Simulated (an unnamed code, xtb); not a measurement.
# Relative energy of two isomers of C7H4OS

Structure X is `O=CC#Cc1ccsc1`, a singlet and structure Y is `C#Cc1cc(=O)ccs1`, a singlet. Both are isolated molecules in the gas phase, relaxed with B3LYP-D3(BJ)/def2-SVP.

Quicker runs give these differences E(Y) − E(X): GFN2-xTB +4.3 kcal/mol; HF/STO-3G +8.4 kcal/mol (at GFN2-xTB geometries); r2SCAN-D4/def2-SVP +2.9 kcal/mol (at GFN2-xTB geometries).

Q: Estimate E(Y) − E(X) at the level CCSD(T)/def2-SVP + ΔMP2/def2-TZVPP.

A: Calculated at CCSD(T)/def2-SVP + ΔMP2/def2-TZVPP: E(Y) − E(X) = +3.8 kcal/mol, so structure X lies lower.

The same difference at several levels:

| level | geometry | E(Y) − E(X) (kcal/mol) | departure from the last row (kcal/mol) | job, with rough time for the two |
| --- | --- | --- | --- | --- |
| GFN2-xTB | GFN2-xTB | +4.3 | +0.5 | optimisation |
| HF/STO-3G | GFN2-xTB | +8.4 | +4.6 | single point, 0.4 s |
| r2SCAN-D4/def2-SVP | GFN2-xTB | +2.9 | −0.8 | single point, 3.7 s |
| B3LYP-D3(BJ)/def2-SVP | B3LYP-D3(BJ)/def2-SVP | +2.1 | −1.7 | optimisation, 33 s |
| HF/def2-SVP | B3LYP-D3(BJ)/def2-SVP | +3.2 | −0.6 | part of the CCSD(T) run |
| MP2/def2-SVP | B3LYP-D3(BJ)/def2-SVP | +7.2 | +3.5 | part of the CCSD(T) run |
| CCSD(T)/def2-SVP | B3LYP-D3(BJ)/def2-SVP | +4.5 | +0.7 | single point |
| CCSD(T)/def2-SVP + ΔMP2/def2-TZVPP | B3LYP-D3(BJ)/def2-SVP | +3.8 |  | single point, 99 s |

As drawn, Y has 1 C–C, 2 C=C, 2 C–S in place of 3 C∷C, 2 C∷S (∷ is an aromatic bond). Structure X has a 5-membered ring (with an aromatic ring), Y a 6-membered ring.

The levels shown agree on the order. The largest departure from CCSD(T)/def2-SVP + ΔMP2/def2-TZVPP is that of HF/STO-3G, 4.6 kcal/mol. The last row adds to CCSD(T) the change of the MP2 difference between the two basis sets, here −0.7 kcal/mol.

With thermal terms from frequencies at re-optimised GFN2-xTB minima (ideal gas, soft modes damped towards free rotors, one conformer each, 298.15 K, 1 atm): on the last row, ΔE + ΔZPE = +3.8, ΔH = +3.6, ΔG = +4.5 kcal/mol.

The correlated steps freeze 13 core orbitals. Codes used: unnamed code, xtb 6.7.1; the last row on 4 threads of Arm Neoverse V2 on a shared host.

Wall-clock times with 13 atoms in the input: unnamed code (10 runs), 0.2 to 38 s each. They ran on 4 threads of Arm Neoverse V2. The machines were shared, so the times are rough. The unnamed code was a development build.
